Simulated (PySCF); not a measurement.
Lr2N2: one run

Lr2N2 (singlet). PySCF 2.14.0, RKS B3LYP, Lr Stuttgart RSC 1997 with ECP60, N def2-SVP; non-relativistic Hamiltonian with scalar-relativistic core potentials where named; density fitting; no spin-orbit coupling. Purpose: singlet excitations, Tamm-Dancoff B3LYP.

```python
mol = gto.M(atom='''
Lr     0.00000     0.00000     1.46988
Lr    -0.00000    -0.00000    -1.46988
N      1.37632    -0.00000    -0.00000
N     -1.37632     0.00000     0.00000''',
    basis={'Lr': 'Stuttgart RSC 1997', 'N': 'def2-SVP'},
    ecp={'Lr': 'Stuttgart RSC 1997'},
    charge=0, spin=0)
mf = dft.RKS(mol, xc='B3LYP')
mf.grids.atom_grid = (50, 194)  # f atoms: unpruned, at least (60, 302)
mf = mf.density_fit()  # fitting sets: Lr AutoAux, N def2-universal-JKFIT
mf.conv_tol = 1e-08; mf.max_cycle = 55
mf.kernel(dm0)  # dm0: converged density of the relaxed state
td = mf.TDA(); td.nstates = 8; td.kernel()
```

Run from Python with OMP_NUM_THREADS=4; the lines above give its settings. Where DIIS fails, smearing, a level shift and second-order steps follow.
It took 69 s on 4 threads of AMD EPYC 9R45 96-Core Processor (Zen 5), with other jobs on the host, from an already converged density.

Question: Where do the frontier levels lie, over both spins?

Answer: HOMO -4.44 eV, LUMO -2.49 eV. The gap is small, and the closed shell wasn't tested for a lower spin-broken solution.

Question: What are the Mulliken charges and spins?

Answer: 
```json
{"atom": "Lr1", "charge (e)": "0.538", "spin (e)": "0.000"}
{"atom": "Lr2", "charge (e)": "0.538", "spin (e)": "0.000"}
{"atom": "N3", "charge (e)": "-0.538", "spin (e)": "0.000"}
{"atom": "N4", "charge (e)": "-0.538", "spin (e)": "0.000"}
```

Question: Which singlet excitations follow (Tamm-Dancoff, 8 states)?

Answer: 
```tsv
state	eV	oscillator strength
1	1.09	0.0183
2	1.51	0.0000
3	1.52	0.0000
4	1.72	0.0000
5	2.20	0.0194
6	2.23	0.0000
7	2.44	0.0000
8	2.66	0.0079
```
Functionals without range separation put charge-transfer states too low; the basis has no diffuse functions.

The geometry was relaxed with PBE0 (Lr Stuttgart RSC 1997 with ECP60, N def2-SVP).
